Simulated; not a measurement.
One change: `C/N=C(\C)[SiH3]` becomes `CC(=N)[SiH3]`.

PBE0-D4/def2-TZVP geometries, multiplicity 1. Each molecule was computed in one conformer, which needn't be the lowest.

```csv
property,`C/N=C(\C)[SiH3]`
size of the dipole moment (ωB97M-V/def2-TZVPP) / D,2.12
HOMO–LUMO gap (PBE0/def2-TZVPP) / eV,6.24
LUMO energy (B3LYP/def2-TZVPP) / eV,-0.83
HOMO energy (PBE/def2-TZVPP) / eV,-5.43
LUMO energy (ωB97M-V/def2-TZVPP) / eV,1.58
HOMO–LUMO gap (B3LYP/def2-TZVPP) / eV,5.79
```

Task: What does the change do to each property? (Best estimate.)

Result: Computed: 
| property | `CC(=N)[SiH3]` | shift |
| --- | --- | --- |
| size of the dipole moment (ωB97M-V/def2-TZVPP) / D | 1.64 | -0.48 |
| HOMO–LUMO gap (PBE0/def2-TZVPP) / eV | 6.49 | 0.25 |
| LUMO energy (B3LYP/def2-TZVPP) / eV | -0.92 | -0.09 |
| HOMO energy (PBE/def2-TZVPP) / eV | -5.80 | -0.37 |
| LUMO energy (ωB97M-V/def2-TZVPP) / eV | 1.51 | -0.07 |
| HOMO–LUMO gap (B3LYP/def2-TZVPP) / eV | 6.05 | 0.26 |

With PBE0 the HOMO falls by 0.35 eV and the LUMO falls by 0.10 eV, so the gap widens by about 0.25 eV. PBE moves the HOMO by -0.37 eV and ωB97M-V by -0.34 eV. Dipoles are sizes alone; their direction can turn.

B3LYP here is the variant with VWN-RPA as its local correlation; programs differ in this.

Positive LUMOs are unbound, so they and the gaps depend on the basis.

Wall times of runs on species here (11 to 14 atoms): PBE0-D4/def2-TZVPP single point (2 runs), 3.5 to 3.8 s each on 2 to 4 threads; B97M-V/def2-TZVPP single point, 14 s on 2 threads; PBE0-D4/def2-TZVP relaxation (2 runs), 33 to 54 s each on 2 to 4 threads; PBE0-D4/def2-TZVP vibrational analysis, 3.3 min on 2 threads. The processor was Arm Neoverse V1. The hosts were shared with other jobs. The program was a development build.
